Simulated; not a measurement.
C2H7FOSi (SMILES C[Si@H](O)CF) moved off its minimum; all values from the program, cores frozen in correlated methods.
(charge 0, multiplicity 1)
```xyz
12

C      2.1503    -0.4347    -0.5080
Si     0.4644     0.1867    -0.5073
O      0.2235     1.5581    -0.1021
C     -0.7608    -0.9422     0.6730
F     -1.9551    -0.4900     0.8471
H      2.5385    -0.2426     0.5225
H      2.3047    -1.4726    -0.7752
H      2.5792     0.3890    -1.2399
H     -0.4433     0.0353    -1.8209
H     -0.6284     2.0591     0.2252
H     -0.7930    -2.0422     0.4233
H     -0.2717    -0.7833     1.7382
```

```csv
level,largest force (eV/Å),on atom,rms difference from CCSD(T)/aug-cc-pV(T+d)Z (eV/Å),dipole (D)
HF/def2-TZVPP,13.02,O3,0.361,2.11
PBE/def2-TZVPP,12.82,O3,0.157,1.89
r2SCAN/def2-TZVPP,12.61,O3,0.113,1.97
B3LYP/def2-TZVPP,12.69,O3,0.084,1.97
wB97M-V/def2-TZVPP,12.73,O3,0.075,2.01
MP2/aug-cc-pV(T+d)Z,12.94,O3,0.063,1.99
CCSD(T)/aug-cc-pV(T+d)Z,12.92,O3,0.000,1.96
```

The differences count from one level among others, with limits of its own. Forces at CCSD(T)/aug-cc-pV(T+d)Z (eV/Å):

| atom | Fx | Fy | Fz |
|---|---|---|---|
| C1 | 1.389 | 2.350 | -0.167 |
| Si2 | -4.163 | -10.706 | -3.204 |
| O3 | -3.450 | 11.681 | 4.325 |
| C4 | 6.426 | -1.248 | 1.143 |
| F5 | -4.828 | 1.965 | -0.203 |
| H6 | 0.074 | -0.103 | -0.776 |
| H7 | 0.094 | 0.075 | -0.425 |
| H8 | 0.090 | -1.974 | 1.217 |
| H9 | 1.435 | -0.094 | 0.556 |
| H10 | 2.985 | -1.891 | -1.203 |
| H11 | 0.209 | 0.874 | 0.277 |
| H12 | -0.260 | -0.929 | -1.540 |
